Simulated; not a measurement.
Values are calculated unless marked as measured or tabulated.
All-electron atom: Fl in [Rn] 5f14 6d10 7s2 7p2 (a chosen configuration; the ground configuration is not known).

Code: a radial shooting solver on a logarithmic mesh with Libxc functionals. Model: scalar-relativistic Kohn-Sham, LDA (Slater exchange, Perdew-Wang correlation), spin-polarised, spherical densities, point nucleus; open shells are filled with parallel spins first (spin-orbit coupling, left out, can overturn this in heavy ions); hard spherical wall at 3.5 bohr.

Energy parts (hartree):
| part | energy |
|---|---|
| total | -49410.1057 |
| kinetic | 68157.3301 |
| electron-nucleus | -134347.2558 |
| Hartree | 17466.3425 |
| exchange-correlation | -686.5226 |

Orbitals (lengths in bohr, moments of r in powers of bohr; r(90%) holds 90 % of the orbital's charge):
orbital,occ.,eigenvalue (hartree),r(90%)
1s up,1,-7487.566,0.0180
1s down,1,-7487.565,0.0180
2s up,1,-1539.099,0.0627
2s down,1,-1539.098,0.0627
2p up,3,-1128.304,0.0669
2p down,3,-1128.302,0.0669
3s up,1,-413.6532,0.153
3s down,1,-413.6521,0.153
3p up,3,-304.6731,0.172
3p down,3,-304.6720,0.172
3d up,5,-243.4519,0.164
3d down,5,-243.4510,0.164
4s up,1,-118.9282,0.316
4s down,1,-118.9269,0.316
4p up,3,-83.82380,0.362
4p down,3,-83.82237,0.362
4d up,5,-60.56867,0.382
4d down,5,-60.56720,0.382
4f up,7,-39.28952,0.373
4f down,7,-39.28812,0.373
5s up,1,-31.18214,0.611
5s down,1,-31.17971,0.611
5p up,3,-19.44751,0.719
5p down,3,-19.44497,0.719
5d up,5,-10.91619,0.823
5d down,5,-10.91307,0.823
6s up,1,-5.63645,1.23
6s down,1,-5.63011,1.23
5f up,7,-3.16097,1.01
5f down,7,-3.15682,1.01
6p up,3,-2.43357,1.58
6p down,3,-2.42604,1.58
6d up,5,-0.24935,2.24
6d down,5,-0.22966,2.22
7s up,1,-0.20042,2.63
7s down,1,-0.16100,2.62
7p up,2,0.53985,2.85
7p down,0,0.59052,2.85
6f up,0,1.15862,2.81
6f down,0,1.20389,2.80
7d up,0,1.48043,2.96
7d down,0,1.52616,2.97

The highest occupied level is 7p up at 14.690 eV. Summed over all electrons, <r^2> = 69.82 bohr^2, which gives a Langevin (diamagnetic) susceptibility term of -55.3 x 10^-6 cm^3/mol. The density falls to 0.001 e/bohr^3 at r = 3.32 bohr. Spin moment in Bohr magnetons: 2.

Cost: the calculation behind this took 0.34 s on one thread (processor not recorded).
